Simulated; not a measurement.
The numbers below are computed, except where a source is named.
P2+, 13 electrons, occupied as [Ne] 3s2 3p0.75 3d0.25 (fractional occupations, a model configuration).

Code: a radial shooting solver on a logarithmic mesh with Libxc functionals. Model: non-relativistic Kohn-Sham, XLYP, spin-polarised, spherical densities, point nucleus; open shells are filled with parallel spins first.

Energy parts (Ry):
total: -680.36403
kinetic: 679.53254
electron-nucleus: -1597.15835
Hartree: 282.48013
exchange-correlation: -45.21836

Orbitals (lengths in bohr, moments of r in powers of bohr; <r^-3> diverges for s and p1/2; r(max) is where P^2 peaks; r(90%) holds 90 % of the orbital's charge):
orbital,occ.,eigenvalue (Ry),<r^-3>,<r^2>,r(90%),r(max)
1s up,1,-154.7224,-,0.01453,0.186,0.06801
1s down,1,-154.7143,-,0.01453,0.186,0.06801
2s up,1,-14.50069,-,0.3240,0.819,0.4200
2s down,1,-14.49116,-,0.3238,0.819,0.4201
2p up,3,-10.95278,63.18,0.2948,0.811,0.3535
2p down,3,-10.94033,63.17,0.2945,0.810,0.3537
3s up,1,-2.54961,-,3.463,2.59,1.508
3s down,1,-2.46335,-,3.492,2.61,1.500
3p up,0.75,-1.84143,5.630,4.451,2.98,1.662
3p down,0,-1.75908,5.585,4.577,3.03,1.660
3d up,0.25,-0.93289,0.2446,8.266,4.18,2.104
3d down,0,-0.87423,0.2274,8.957,4.35,2.191
4s up,0,-0.83772,-,20.04,6.05,3.946
4p up,0,-0.65382,1.254,26.49,6.97,4.561

The highest occupied level is 3d up at -12.693 eV. The configuration is held as typed, so some empty levels lie below it. The electron density at the nucleus is 2197 e/bohr^3. The density falls to 0.001 e/bohr^3 at r = 3.54 bohr. Virial ratio -V/T = 2.00122.

The run behind this took 0.21 s of wall time on one thread (processor not recorded).
